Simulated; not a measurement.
`[CH3][GeH2][GeH3]` + `OC(F)(F)F` → `FC(F)(F)[O][GeH3]` + `[CH3][GeH3]`  (cleavage of the Ge–Ge bond)

Gas-phase electronic energies from the program, PBE0-D4/def2-TZVP geometries. CCSD(T)/CBS is the MP2 limit (def2-TZVPP, def2-QZVPP) plus CCSD(T) − MP2 in def2-TZVPP, frozen cores. For Ge outer-core shells are correlated without core-valence functions, which leaves a few kJ/mol of doubt a bond. Scalar relativity is left out up to krypton. Each species was taken in one conformer, which may not be the lowest.

| species | CCSD(T)/def2-SVP energy (Eh) |
| --- | --- |
| `[CH3][GeH2][GeH3]` | -4193.38030 |
| `OC(F)(F)F` | -412.21816 |
| `FC(F)(F)[O][GeH3]` | -2488.74245 |
| `[CH3][GeH3]` | -2116.85973 |

(1) Work out ΔE.

Largest T1 diagnostic among the species: 0.012.

## Answers

(1) ΔE = (-2488.74245) + (-2116.85973) − (-4193.38030) − (-412.21816) = -0.00372 Eh = -2.3 kcal/mol. CCSD(T)/CBS gives -0.1 kcal/mol.

At CCSD(T), def2-SVP lies −2.2 kcal/mol from the extrapolated value and def2-TZVPP −0.7 kcal/mol. Leaving LDA and LC-ωPBE aside and taking each functional with its dispersion term where it has one, the values, not all of them listed here, spread over 5.4 kcal/mol, from B97M-V to PBE-D4. From BLYP to BHLYP (50 % exact exchange), in def2-TZVPP and without D4, ΔE moves by −1.4 kcal/mol.

Wall-clock times of runs on species here (6 to 11 atoms): PBE-D4/def2-TZVPP single point (4 runs), 1.4 to 2.8 s each; CCSD(T)/def2-TZVPP single point (4 runs), 26 s to 6.7 min each. They ran on 2 to 4 threads of Arm Neoverse V1 (where recorded). Some hosts were shared, so the times are rough. The program was a development build.
